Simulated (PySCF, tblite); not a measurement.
Isomers of C2H6F2O2Si2, one GFN2-xTB conformer each. Single-point energies are computed at PBE0/pcSseg-1 (PySCF, gas phase, no added dispersion term), electronic only.

Question: Rank them by PBE0/pcSseg-1 energy, lowest first (kJ/mol).
A. `[CH2:1]=[C:2]([O:3][SiH3:4])[O:5][SiH:6]([F:7])[F:8]` with C1–C2–O3–Si4 -7°, C1–C2–O5–Si6 178°, C2–O5–Si6–F7 -68°
B. `[F:1][CH2:2][C@@H:3]1[O:4][Si@H:5]([F:6])[O:7][SiH2:8]1` with F1–C2–C3–O4 176°

Answer: B (0.0), A (12.9).

As drawn, the lower has an Si–C bond, which the higher lacks; the higher has a C=C bond outside aromatic rings, which the lower lacks. GFN2-xTB itself gives, in the same order: 39.4, 0.0. GFN2-xTB puts C=C(O[SiH3])O[SiH](F)F lowest instead.

Which frontier levels, dipoles and rotational constants go with these structures?

```json
{"SMILES": "FC[C@@H]1O[Si@H](F)O[SiH2]1", "HOMO (eV, PBE0/pcSseg-1)": "-8.51", "LUMO (eV)": "-0.08", "dipole (D)": "1.55", "A, B, C (MHz)": "2553, 1009, 832.4"}
{"SMILES": "C=C(O[SiH3])O[SiH](F)F", "HOMO (eV, PBE0/pcSseg-1)": "-7.03", "LUMO (eV)": "-0.18", "dipole (D)": "3.43", "A, B, C (MHz)": "2748, 807.3, 668.9"}
```

What happens when harmonic zero-point energies from GFN2-xTB frequencies are added?

| SMILES | ZPE (kJ/mol) | electronic (kJ/mol) | with ZPE (kJ/mol) |
| --- | --- | --- | --- |
| FC[C@@H]1O[Si@H](F)O[SiH2]1 | 221.3 | 0.0 | 1.0 |
| C=C(O[SiH3])O[SiH](F)F | 207.3 | 12.9 | 0.0 |

The zero-point energies span 14.0 kJ/mol. C=C(O[SiH3])O[SiH](F)F becomes the lowest.

Wall times with 14 atoms in the input: PBE0/pcSseg-1 NMR shielding in PySCF (2 runs), 27 to 60 s each. They ran on one thread of Arm Neoverse N1 or Arm Neoverse V1. The hosts were shared with other jobs, which can slow a run.
